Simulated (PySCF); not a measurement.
**Po: excitation energy**

Po [Xe] 4f14 5d10 6s2 6p4 (3P) → Po [Xe] 4f14 5d10 6s1 6p4 6d1 (high-spin determinant), as a difference of total energies. All numbers are calculated (PySCF 2.14, a scalar-relativistic core potential, in aug-cc-pVQZ-PP with ECP60MDF). Correlated levels: valence: 5s2 5p6 5d10 frozen. The calculations carry no spin-orbit coupling.

```
           method  excitation energy (cm⁻¹)
              UHF                    137140
              LDA                    148230
              PBE                    144420
             PBE0                    144610
           r2SCAN                    144620
             BLYP                    145830
             TPSS                    144330
             PW91                    144850
           B2PLYP                    141550
    MP2 (valence)                    139350
SCS-MP2 (valence)                    140500
```

Spin-orbit coupling is strong in these open shells (close to jj coupling). The scalar numbers leave it out and a first-order estimate fails, so it can dominate the gap to the real levels.

The upper state lies above the first ionisation limit, where it may autoionise and the basis confines it.

The promoted electron is Rydberg-like, and one or two diffuse shells describe it only roughly, which tends to raise the upper state.

One determinant can mix LS terms or lose the atom's symmetry, so its energy needn't be that of a pure term.
